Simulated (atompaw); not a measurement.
## u(r) = r·R(r): atom against pseudo-atom (thorium (Th))

Columns: radius, all-electron u(r) and pseudo u(r) of the 6s shell (level -68.18 eV) of thorium in the configuration [Xe] 4f14 5d10 5f0 6s2 6p6 6d1 7s0 7p0; PBE, scalar-relativistic, PAW (atompaw) scheme, atompaw 4.2.0.5.

```tsv
r (bohr)	all-electron	pseudo
0.115	-0.2676	0.1658
0.231	0.3379	0.3285
0.346	0.1243	0.4809
0.462	-0.3881	0.6216
0.577	-0.5494	0.7448
0.692	-0.3669	0.8487
0.808	-0.0189	0.9319
0.923	0.3384	0.9916
1.038	0.6297	1.0281
1.154	0.8312	1.0417
1.269	0.9436	1.0334
1.385	0.9846	1.0051
1.500	0.9722	0.9598
1.615	0.9235	0.9004
1.731	0.8518	0.8298
1.846	0.7691	0.7528
1.962	0.6817	0.6717
2.077	0.5963	0.5912
2.192	0.5156	0.5136
2.308	0.4410	0.4404
2.423	0.3746	0.3745
2.538	0.3160	0.3160
2.654	0.2645	0.2645
2.769	0.2207	0.2207
2.885	0.1830	0.1830
3.000	0.1514	0.1514
```

(1) How many radial nodes do the two functions have?

(2) At about which radius was the pseudo-wave matched?

(3) Where does each function peak?

(4) Is the pseudo-wave norm-conserving?

## Answers

(1) The all-electron 6s function has n − l − 1 = 5 (the table is too coarse to show those close to the nucleus); the pseudo-wave has 0, since the states of the same l below it are removed with the core.

(2) 2.65 bohr. The columns agree to 0.0005 from 2.42 bohr on; several derivatives are matched, so the curves merge somewhat inside the radius.

(3) Outermost all-electron maximum near 1.39 bohr, pseudo maximum near 1.15 bohr (to the table’s step).

(4) No, it belongs to a PAW set: the norm inside the radius is not constrained, and the difference is carried by the augmentation charge.

Time and hardware: the atompaw run behind this needed 26 s of wall time on one thread (processor not recorded).
